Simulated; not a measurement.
The multiplicity was assumed; other spin states weren't computed. The geometry has D3h symmetry (within 0.05 Å) and had no frequency check at the DFT level, so a distortion to lower symmetry isn't ruled out.

Species: B3N3 cluster started as a six-membered ring (charge 0, multiplicity 1), formula B$_{3}$N$_{3}$.

**Question.** How many basis functions does frozen-core CCSD(T)/def2-TZVPP // PBE0-D3(BJ)/def2-SVP run with an electronic-structure code use, how many core orbitals are frozen, and how many electrons are correlated?

**Answer.** 186 basis functions and 6 frozen orbitals, which leaves 24 correlated electrons. Core time is of the order of seconds.
